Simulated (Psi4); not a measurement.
H2P (SMILES [PH2-]), charge -1, singlet, geometry from GFN2-xTB (a gas-phase anion).

Psi4 was given this input:
```
memory 2 GB

molecule mol {
-1 1
P    -0.001499    0.074311    0.082110
H     0.970783   -0.554794   -0.600600
H    -0.948298   -0.559867   -0.631046
}

set {
  basis aug-cc-pvdz
  reference rks
  scf_type pk
  puream true
  d_convergence 1e-8
  dft_radial_points 99
  dft_spherical_points 590
}

energy('wb97x')
print_variables()
```

What does this run give for the nuclear repulsion energy, total energy, number of basis functions?


| Quantity | Result |
|---|---|
| nuclear repulsion energy | 12.0849 Eh |
| total energy | -342.5334 Eh |
| number of basis functions | 45 |
